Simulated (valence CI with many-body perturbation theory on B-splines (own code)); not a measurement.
The numbers below are computed, except where a source is named.
# Basis-set convergence for Rg46+

Level of theory: configuration interaction combined with many-body perturbation theory (CI+MBPT): five valence electrons over a frozen Dirac-Fock core [Kr] 4d10 4f14, a basis of 9 s, 9 p, 8 d, 6 f, 3 g, 1 h functions for each j, with the one-electron correlation potential Σ1, the two-electron term Σ2, the three-electron term Σ3, Breit, model QED; selected CI, second order for the rest, scaled by the run's own slope (own B-spline code, finite nucleus).

No measured spectrum was set against this ion. As an estimate, large intervals hold to a few tenths of a per cent, small ones and those within an open d or f shell to about a per cent. The list stops below the first excitations out of the core. The start configuration was taken from a lighter ion of the sequence.

The reference run has the lowest level (5s^2 5p1/2^2 5p3/2) J=3/2 and an ionisation energy of 1912.34 eV. Its largest variational space holds 19999 state functions.

Levels are named by their leading jj configuration (3d3/2^4 stands for four electrons in 3d with j = 3/2), which in mixed levels can hold well under half, so a name can repeat and another be missing.

Changed runs:
A. basis 6 s, 6 p, 5 d, 3 f, 1 g
B. basis 5 s, 5 p, 4 d, 2 f

Excitation energies of the reference run in cm⁻¹, and shifts in cm⁻¹:

```tsv
Level	Reference	A	B
(5s^2 5p1/2^2 5d3/2) J=3/2	1342540	+86	+557
(5s^2 5p1/2^2 5d5/2) J=5/2	1733830	+119	+780
(5s^2 5p1/2 5p3/2^2) J=3/2	1990010	-258	-600
(5s^2 5p1/2 5p3/2^2) J=5/2	2024640	-132	-133
(5s^2 5p1/2 5p3/2^2) J=1/2	2073540	-47	+170
(5s 5p1/2^2 5p3/2^2) J=5/2	2882240	-269	-451
Ionisation energy (eV)	1912.34	-0.06	-0.18
```

Cost: 3 timed runs behind this needed 45 to 68 s of wall time each, on one thread of Intel Xeon 6975P-C (Granite Rapids). The hosts were shared with other jobs, which can slow a run.
